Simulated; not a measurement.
Values are calculated unless marked as measured or tabulated.
Neutral oganesson, 118 electrons, occupied as [Rn] 5f14 6d10 7s2 7p4 7d2 (a chosen configuration; the ground configuration is not known).

Level of theory: Dirac Kohn-Sham, PBE, spin-unpolarised, spherical densities, finite nucleus; open shells fill j = l - 1/2 first; Fermi nuclear charge, rms radius 6.14 fm (estimated from 0.836 A^(1/3) + 0.57 fm) (a radial shooting solver on a logarithmic mesh with Libxc functionals).

Energy parts (Ry):
| part | energy |
|---|---|
| total | -109683.6192 |
| kinetic | 167635.0138 |
| electron-nucleus | -313886.6902 |
| Hartree | 38138.5728 |
| exchange-correlation | -1570.5156 |

Orbitals (lengths in bohr, moments of r in powers of bohr; r(90%) holds 90 % of the orbital's charge):
orbital	occ.	eigenvalue (Ry)	<1/r>	r(90%)	<r^2>	small-component weight
1s1/2	2	-16284.32	214.9	0.0171	0.0001158	2.36e-01
2s1/2	2	-3401.395	58.90	0.0590	0.001625	5.92e-02
2p1/2	2	-3336.523	60.82	0.0489	0.001007	6.05e-02
2p3/2	4	-2250.606	30.64	0.0685	0.002154	4.34e-02
3s1/2	2	-924.0148	20.23	0.145	0.01091	2.09e-02
3p1/2	2	-887.7813	20.58	0.137	0.009370	2.11e-02
3p3/2	4	-622.7355	12.58	0.172	0.01536	1.60e-02
3d3/2	4	-561.5389	12.47	0.152	0.01116	1.60e-02
3d5/2	6	-519.6686	11.44	0.161	0.01265	1.50e-02
4s1/2	2	-272.2933	8.507	0.299	0.04907	8.25e-03
4p1/2	2	-253.4896	8.520	0.295	0.04700	8.24e-03
4p3/2	4	-176.6176	5.822	0.359	0.07065	6.28e-03
4d3/2	4	-146.4651	5.654	0.354	0.06639	6.04e-03
4d5/2	6	-134.8651	5.281	0.370	0.07288	5.67e-03
4f5/2	6	-95.48085	5.076	0.350	0.06123	5.30e-03
4f7/2	8	-92.00952	4.938	0.357	0.06403	5.15e-03
5s1/2	2	-75.53832	3.933	0.574	0.1863	3.23e-03
5p1/2	2	-66.72748	3.859	0.583	0.1904	3.14e-03
5p3/2	4	-43.85345	2.818	0.706	0.2804	2.33e-03
5d3/2	4	-30.78763	2.622	0.750	0.3086	2.08e-03
5d5/2	6	-27.69240	2.468	0.785	0.3382	1.93e-03
6s1/2	2	-16.49212	1.801	1.13	0.7230	1.06e-03
6p1/2	2	-13.02432	1.703	1.19	0.7973	9.65e-04
5f5/2	6	-12.00821	2.139	0.901	0.4235	1.51e-03
5f7/2	8	-11.28850	2.083	0.922	0.4433	1.45e-03
6p3/2	4	-7.55583	1.262	1.49	1.242	6.41e-04
6d3/2	4	-3.33232	1.040	1.82	1.790	4.48e-04
6d5/2	6	-2.81895	0.9705	1.94	2.024	3.97e-04
7s1/2	2	-2.40828	0.7418	2.53	3.551	2.32e-04
7p1/2	2	-1.47351	0.6449	2.93	4.635	1.77e-04
7p3/2	2	-0.71895	0.4588	4.02	8.546	9.32e-05
7d3/2	2	-0.08453	0.2302	8.76	36.43	2.01e-05
7d5/2	0	-0.06904	0.2081	9.62	44.04	1.60e-05

The highest occupied level is 7d3/2 at -1.150 eV. The density falls to 0.001 e/bohr^3 at r = 5.44 bohr. The electron density at the nucleus is 6.103e+07 e/bohr^3.

The calculation behind this took 0.25 s on one thread (processor not recorded).
